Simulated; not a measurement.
Saddle height: PBE against PBE0 for 7 heavier d-metal (4d or 5d) species (kcal/mol; each level at its own relaxed geometries; where no basis is named, def2-TZVP with def2 ECPs; DFT functionals carry a dispersion term only where D3 is named).

| species | quantity | PBE |
|---|---|---|
| WH3F3, singlet | C2v saddle (six-coordinate with largest angles of 180° and 177°, trans F/F, F/H; mode on H atoms) above the Cs minimum | 0.3 |
| HfF4, singlet | C4v saddle (four-coordinate with largest angles of 166° and 166°; mode on F atoms) above the Td minimum | 50.9 |
| [HfCl2(OH)]+, singlet | C2v saddle (; mode on H/O atoms) above the Cs minimum | 4.4 |
| HfCl3(OH) (SMILES [OH][Hf]([Cl])([Cl])[Cl]), singlet | Cs saddle (; mode on H/O atoms) above the C3v minimum | 49.4 |
| HfFCl3, singlet | C2v saddle (square planar, trans Cl/Cl, Cl/F; mode on F atoms) above the C3v minimum | 50.6 |
| HfF2Cl2, singlet | C2v saddle (square planar, trans Cl/F, Cl/F; mode on F atoms) above the C2v minimum | 50.6 |
| HfCl4, singlet | D4h saddle (square planar; mode on Cl atoms) above the Td minimum | 50.7 |

Predict the sign and size of the difference between PBE and PBE0 for these rows.

Over these rows PBE lies above PBE0 in 1 and below it in 4. Mean signed difference +0.00 kcal/mol (median -0.14), mean absolute 0.37 kcal/mol. Range: -0.6 (HfCl3(OH) (SMILES [OH][Hf]([Cl])([Cl])[Cl]), singlet) to +1.3 ([HfCl2(OH)]+, singlet); nearest: HfF4, singlet; HfF2Cl2, singlet.

```csv
species,quantity,PBE,PBE0,PBE − PBE0
"HfCl3(OH) (SMILES [OH][Hf]([Cl])([Cl])[Cl]), singlet",Cs saddle (; mode on H/O atoms) above the C3v minimum,49.4,50.0,-0.6
"WH3F3, singlet","C2v saddle (six-coordinate with largest angles of 180° and 177°, trans F/F, F/H; mode on H atoms) above the Cs minimum",0.3,0.6,-0.3
"HfCl4, singlet",D4h saddle (square planar; mode on Cl atoms) above the Td minimum,50.7,51.0,-0.2
"HfFCl3, singlet","C2v saddle (square planar, trans Cl/Cl, Cl/F; mode on F atoms) above the C3v minimum",50.6,50.7,-0.1
"HfF4, singlet",C4v saddle (four-coordinate with largest angles of 166° and 166°; mode on F atoms) above the Td minimum,50.9,50.8,0.0
"HfF2Cl2, singlet","C2v saddle (square planar, trans Cl/F, Cl/F; mode on F atoms) above the C2v minimum",50.6,50.6,0.0
"[HfCl2(OH)]+, singlet",C2v saddle (; mode on H/O atoms) above the Cs minimum,4.4,3.1,+1.3
```

Energies are electronic, between relaxed structures, without zero-point terms. PBE0 is itself an approximate functional, so these are differences between two approximations. How the rows were picked: each rests on the lowest structure that PBE0 found for a species, and only if it has the bonds drawn (isomer and cluster sets apart). 12 such values of this class stand on points that pass the checks (modes over 15 cm⁻¹, clear bonding, no singlet with degenerate open orbitals and, where defined, T1 under 0.022 for singlets or 0.03 for open shells and <S²> within 0.1 of the pure value); species with a large T1 in CCSD(T) are not taken. For 8 of them PBE reaches like points (same bonds, angles within 12°, torsions within 30°, angle sums at three-coordinate atoms within 8°; open shells and d metals also within 0.045 Å and 12 % in the top mode, and no diatomic both longer by over 0.015 Å and stiffer by over 3 % at one level) that pass too; the other 4 are left out, so the spread may be understated. These 7, one a species, are a random draw from those not tabulated elsewhere. Differences are taken before rounding.

Spin–orbit coupling is left out, which matters for heavy atoms.
